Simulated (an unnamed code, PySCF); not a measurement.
CF₃O₂S, SMILES O=[S](=O)C(F)(F)F, multiplicity 2. Atoms are numbered in the order given.

```xyz
7

O      1.2870    -1.4820     0.0180
S      1.0133    -0.0699    -0.2906
O      1.5932     1.0439     0.4759
C     -0.8736     0.1088    -0.0147
F     -1.1461    -0.0883     1.2537
F     -1.2284     1.3212    -0.3735
F     -1.4840    -0.7869    -0.7561
```
Charge 0, spin multiplicity 2.

Geometry: PBE0-D3(BJ)/def2-SVP. The isomer is the one that the SMILES or the coordinates give; other isomers of the formula were not compared.

Two levels are set side by side: PBE-D3(BJ)/def2-SVP (unnamed code) and PBE0-D3(BJ)/def2-SVP (unnamed code). Each level has its own optimised geometry; the coordinates shown are those of the second. Frequencies come from the Hessian of PySCF at each geometry. Differences are taken from unrounded values.

| quantity | PBE0-D3(BJ) | PBE-D3(BJ) | PBE-D3(BJ) minus PBE0-D3(BJ) |
|---|---|---|---|
| mean bond length (Å) | 1.466 | 1.494 | 0.028 |
| bond O1–S2 (Å) | 1.471 | 1.498 | 0.027 |
| bond S2–O3 (Å) | 1.471 | 1.498 | 0.027 |
| bond S2–C4 (Å) | 1.915 | 1.980 | 0.065 |
| bond C4–F5 (Å) | 1.312 | 1.328 | 0.016 |
| bond C4–F6 (Å) | 1.313 | 1.329 | 0.016 |
| bond C4–F7 (Å) | 1.313 | 1.329 | 0.016 |
| highest harmonic wavenumber (cm⁻¹) | 1334 | 1252 | -82 |
| mean harmonic wavenumber (cm⁻¹) | 666 | 617 | -49 |
| zero-point energy (kcal/mol) | 14.27 | 13.23 | -1.04 |

GGA bonds tend to be longer and softer than those of functionals with exact exchange. Differences between two approximate levels are no errors against the true value.
